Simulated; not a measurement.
A geometry optimisation was started from the structure below. FH4O2Si2, drawn as [O][Si@](O)(F)[SiH3].

```xyz
9

O     -1.7817     0.9083     0.4888
Si     1.3154     0.0475     0.0776
F     -1.2681    -0.8115    -1.6341
O     -1.1973    -1.7903     0.9642
Si    -0.8613    -0.4404    -0.0401
H     -1.5791     1.6228    -0.1664
H      1.6020     1.2057    -0.7817
H      1.6692     0.3675     1.4684
H      2.1008    -1.1095    -0.3768
```
Charge 0, spin multiplicity 2.

Question: Describe the outcome of relaxing it with B3LYP (VWN5)/def2-TZVP, unrestricted as run.

Answer: After 64 energy evaluations the energy has fallen by 59.4 kcal/mol and it rearranges, SMILES O[Si](F)O[SiH3]. Against the intended bonding: No longer counted as bonds: Si2–Si5 (2.23 → 3.18 Å). Newly counted as bonds: Si2–O4 (3.24 → 1.65 Å). The end point (C1): minimum.

Final geometry:
```xyz
9

O     -1.8746     1.0733     0.2962
Si     1.6525    -0.2941     0.3327
F     -2.2257    -1.1340    -1.1442
O      0.1626    -0.4575    -0.3508
Si    -1.2510     0.1159    -0.8863
H     -2.7476     1.4545     0.1608
H      2.2949     0.9493    -0.1512
H      1.5214    -0.2450     1.8053
H      2.4673    -1.4624    -0.0625
```

Another start of this set ends 4.79 kcal/mol lower at this level (O[Si@@H](F)O[SiH2]; C1). At the end point <S²> = 0.75. Bonds are judged by distance (1.2 times the sum of covalent radii, 1.32 for bridging hydrogen, 1.5 where pieces are held stiffly; atoms across a flat four-ring of two O, N, S or halogen bridges, and doubly bridged s-block atoms, are not joined).
